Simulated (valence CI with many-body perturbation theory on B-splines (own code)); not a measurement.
**Lv93+: calculated level list**

Level of theory: configuration interaction combined with many-body perturbation theory (CI+MBPT): five valence electrons over a frozen Dirac-Fock core [Ar], a basis of 7 s, 7 p, 8 d, 6 f, 4 g, 1 h functions for each j, with the one-electron correlation potential Σ1 (screened to all orders), the two-electron term Σ2, the three-electron term Σ3, Breit, model QED; selected single and double excitations, second order for the rest, scaled by the run's own slope (own B-spline code, finite nucleus).

The last digits are not significant, and no measured levels were compared; by estimate large intervals hold to a few tenths of a per cent, small ones and those within an open d or f shell to about a per cent. Excitations out of the core, of the other parity, are not computed and may begin above about 466 eV (a cautious bound); beyond it only levels of the ground parity were kept, without lifetimes. Only levels of the ground parity were solved; by the run's estimate the other parity begins above the list, which can be wrong where configurations are misplaced. The start configuration was taken from a lighter ion of the sequence.

Levels 1 to 10 of 10, with energies above the lowest level, (3d3/2^4 3d5/2) J=5/2. "Leading %" is the weight of the configuration and term that name the level; weights of strongly mixed levels are sums over their largest components and can fall short. In the jj column 3d3/2^4 stands for four electrons in 3d with j = 3/2.

```
No.  Configuration  Term     J  E (Ry)  Leading %      g  Second component               Leading jj
  1            3d5    2D   5/2   0.000         30  1.182       22 % 3d5 2F    3d3/2^4 3d5/2 (100 %)
  2            3d5    4P   5/2  41.364         27  1.277       26 % 3d5 6S  3d3/2^3 3d5/2^2 (100 %)
  3            3d5    2H  11/2  42.352         49  1.061       26 % 3d5 4G  3d3/2^3 3d5/2^2 (100 %)
  4            3d5    4G   7/2  42.556         28  1.140       28 % 3d5 2F  3d3/2^3 3d5/2^2 (100 %)
  5            3d5    4D   3/2  43.074         36  1.063       24 % 3d5 4P  3d3/2^3 3d5/2^2 (100 %)
  6            3d5    2G   9/2  43.397         40  1.101       22 % 3d5 4F  3d3/2^3 3d5/2^2 (100 %)
  7            3d5    2D   5/2  44.117         45  1.096       23 % 3d5 2F  3d3/2^3 3d5/2^2 (100 %)
  8            3d5    2G   7/2  44.603         39  1.033       38 % 3d5 2F  3d3/2^3 3d5/2^2 (100 %)
  9            3d5    2S   1/2  45.117         39  1.626       27 % 3d5 4P  3d3/2^3 3d5/2^2 (100 %)
 10            3d5    2D   3/2  47.527         69  0.798       13 % 3d5 4F  3d3/2^3 3d5/2^2 (100 %)
```

The ionisation energy to 3d4 3P_0 of the next ion comes out as 14545 eV. All 10 levels together are meant to be complete up to 34.246 Ry.

The calculation behind this took 30 s on one thread of Intel Xeon at 2.3 GHz. The host was shared, so the time is rough.
